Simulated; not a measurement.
Energy profile

The step: CH₃Cl₂In ([CH3][In]([Cl])[Cl]) + H₂ → InHCl₂ ([Cl][InH][Cl]) + CH₄; bonds formed: In1–H6, C2–H5; bonds broken: In1–C2, H5–H6 (atoms numbered as in the saddle structure below).

```
9
angstrom
In -1.0570 0.5429 -0.1237
C 1.1368 -0.2501 -0.0237
Cl -1.9038 0.5121 -2.2651
Cl -1.4519 2.2320 1.3909
H -0.1235 -0.9297 0.4555
H -1.1589 -1.2023 0.7113
H 1.4295 -0.2366 -1.0747
H 1.6368 0.5375 0.5426
H 1.4920 -1.2057 0.3871
```

Electronic energies by CCSD(T) at an estimated basis limit (MP2 extrapolated from triple and quadruple zeta, plus CCSD(T) − MP2 in triple zeta), on PBE0-D4/def2-TZVP structures; CH$_{5}$Cl$_{2}$In, closed shell; no counterpoise correction. Program: an electronic-structure code. Basis: def2-TZVPP and def2-QZVPP. Cores are frozen in the correlated methods. Filled d shells of the heavier atoms are correlated. Core potentials replace the inner electrons of the atoms past krypton. The def2 sets are not built for correlating such inner shells, so the correlated values are less sure here. Extrapolation: Hartree–Fock as exp(−7.88 √X), correlation as X^−2.97.

Give the profile in kcal/mol, counted from the separated reactants. (An estimate is asked for; the value comes from the calculation.)

The calculation gives:
```json
{"point": "separated: CH$_{3}$Cl$_{2}$In (linked as [CH3][In]([Cl])[Cl]; In1, C2, Cl3, Cl4, H7, H8, H9; singlet) + H$_{2}$ (H5, H6; singlet)", "kcal/mol": "0.00"}
{"point": "start structure", "kcal/mol": "-2.12"}
{"point": "saddle", "kcal/mol": "47.90"}
{"point": "end structure", "kcal/mol": "-11.15"}
{"point": "separated: InHCl$_{2}$ (linked as [Cl][InH][Cl]; In1, Cl3, Cl4, H6; singlet) + CH$_{4}$ (C2, H5, H7, H8, H9; singlet)", "kcal/mol": "-6.87"}
```

The T1 diagnostic stays at or below 0.013.

For scale, one of the runs: CCSD(T)/def2-TZVPP, 235 basis functions, launched by `dft run in.yaml --threads 8 --pin off --events-out ev --progress --plain --max-ram 19148MiB`. The run took 98 s on 8 CPU threads of an Arm Neoverse V1 (shared host), with 4.4 GiB of host memory at its peak.
